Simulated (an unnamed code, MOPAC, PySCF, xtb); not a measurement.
Dimer: HF (SMILES F) (first 2 atoms) with CH6Si (SMILES C[SiH3]); geometry from B3LYP-D3(BJ)/def2-TZVP, rigid monomers moved along the line of their centres of mass till H2···H8 is 1.91 Å.
(charge 0, multiplicity 1):
```tsv
atom	x (Å)	y (Å)	z (Å)
F	0.4622	0.6342	-0.3607
H	0.7698	0.1600	0.3807
C	-1.2505	0.4597	2.8955
Si	0.2473	-0.5981	3.2588
H	-0.9539	1.4689	2.6062
H	-1.8909	0.5303	3.7765
H	-1.8374	0.0369	2.0789
H	1.1211	-0.6911	2.0486
H	-0.1273	-1.9858	3.6131
H	1.0832	-0.0233	4.3368
```

Interaction energies are E(AB) − E(A) − E(B) at the monomers' geometry in the complex; basis-set methods are counterpoise corrected. Rows marked so take none.

Correlated levels freeze the cores. CBS(a, b) extrapolates the correlation energy as X⁻³ and adds the Hartree–Fock energy of set b. Rows in 6-31G* carry no dispersion term and start afresh at each structure (6-31G* with six Cartesian d functions). MP2/6-31G* freezes PySCF's default core. The state reached by PM3, PM6 isn't checked.

Run with the unnamed code (Gaussian orbitals); MOPAC for PM3, PM6 (differences of heats of formation); PySCF for 6-31G* rows, the dispersion terms; xtb for the GFN methods. Values without a source in brackets are computed.

```
level                                                                 interaction energy (kcal/mol)
--------------------------------------------------------------------  -----------------------------
PM3                                                                                           -3.09
PM6                                                                                           -0.94
GFN2-xTB                                                                                      -2.45
r2SCAN-D3(BJ)/def2-TZVPPD                                                                     -2.90
B3LYP/def2-TZVPPD                                                                             -1.95
M06-2X/6-31G* (no counterpoise)                                                               -2.75
MP2/6-31G*                                                                                    -1.09
CCSD(T)/aug-cc-pV(D+d)Z                                                                           ?
MP2/CBS(aug-cc-pV(D+d)Z, aug-cc-pV(T+d)Z) + ΔCCSD(T)/aug-cc-pV(D+d)Z                          -2.42
```

Problem. What belongs in the gaps?

Solution. 
- CCSD(T)/aug-cc-pV(D+d)Z, interaction energy (kcal/mol): -2.08

The unnamed code is a first-principles code.
